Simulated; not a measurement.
Ideal-gas functions of `B[SiH](F)Cl` at 298.15 K and 1 bar, from a frequency run at PBE0-D4/def2-TZVP.

Molar mass 96.37 g/mol, point group C1 (symmetry number 1), electronic degeneracy 1, moments of inertia 88.048, 143.082, 203.968 u Å². Harmonic wavenumbers (cm⁻¹, unscaled): 111, 177, 232, 251, 532, 599, 671, 758, 840, 905, 914, 1161, 2247, 2602, 2696.

Use S(trans) = R[1.5 ln M + 2.5 ln T − 1.1517]; rotational temperatures θ = 24.2544 K / I; S(rot) = R[ln(√π/σ · √(T³/θAθBθC)) + 1.5]; for each mode x = 1.438777 ν̃/T, S = R[x/(eˣ − 1) − ln(1 − e⁻ˣ)] and H = RT x/(eˣ − 1); 1 cm⁻¹ = 0.0119627 kJ/mol; R = 8.31446 J/(mol·K).

Q: By hand: the entropy, in J/(mol·K).

A: Translation 165.8. Rotation: θ = 0.2755, 0.1695, 0.1189 K, giving 109.9. Vibration, mode by mode: 13.60, 9.87, 7.80, 7.21, 2.44, 1.89, 1.43, 1.02, 0.74, 0.57, 0.55, 0.20, 0.00, 0.00, 0.00, in all 47.3. Electronic 0.0. Sum 323.0 J/(mol·K).

Q: By hand: H − E and G − E in kJ/mol, counted from the electronic energy.

A: Zero-point energy ½ × 14696 × 0.0119627 = 87.9; thermal vibration 8.1; translation, rotation and pV give 4 RT = 9.9. H − E = 105.9 kJ/mol, and G − E = 105.9 − 298.15 × 323.0/1000 = 9.6 kJ/mol.

Vibration gives 15 % of the entropy, 13.6 J/(mol·K) of it from the mode under 150 cm⁻¹: soft modes count most, and the harmonic formula is weakest for them. The sum counts one conformer and one mirror image; others add a mixing term.

Wall-clock times of runs on this molecule (7 atoms): PBE0-D4/def2-TZVP relaxation, 37 s; PBE0-D4/def2-TZVP vibrational analysis, 67 s. They ran on 2 threads of Arm Neoverse V2. The hosts were shared, so the times are rough. The program was a development build.
